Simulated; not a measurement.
Cu(NH3)(CN) (CH₃CuN₂). Charge 0, multiplicity 1. Geometry r2SCAN-D4/def2-SVP, basis def2-TZVP.

```json
{"run": "A", "HOMO (eV)": "-7.17", "LUMO (eV)": "-1.04"}
{"run": "B", "HOMO (eV)": "-5.87", "LUMO (eV)": "-1.21"}
{"run": "C", "HOMO (eV)": "-9.69", "LUMO (eV)": "0.24"}
{"run": "D", "HOMO (eV)": "-7.28", "LUMO (eV)": "-0.62"}
{"run": "E", "HOMO (eV)": "-7.02", "LUMO (eV)": "-1.39"}
{"run": "F", "HOMO (eV)": "-9.99", "LUMO (eV)": "0.89"}
```

LC-ωPBE has ω = 0.4 bohr⁻¹. B3LYP takes the VWN-RPA correlation.

The runs used B3LYP, LC-ωPBE, PBE0, r2SCAN, r2SCAN0, ωB97M-V. Estimate which is which.

A PBE0 (25 % exact exchange); B r2SCAN (0 % exact exchange); C ωB97M-V (range-separated); D r2SCAN0 (25 % exact exchange); E B3LYP (20 % exact exchange); F LC-ωPBE (range-separated). Exact exchange lowers occupied and raises empty levels; among semilocal functionals meta-GGAs tend to open the gap a little, and such runs are hard to tell apart. The gap grows from 4.66 eV (r2SCAN) to 10.87 eV (LC-ωPBE).

Time and hardware: 6 timed runs behind this (inputs of 7 atoms) took 1.4 to 4.7 s of wall time each (median 1.9 s), on 4 threads of Arm Neoverse V2. The hosts were shared with other jobs. The program was a development build.
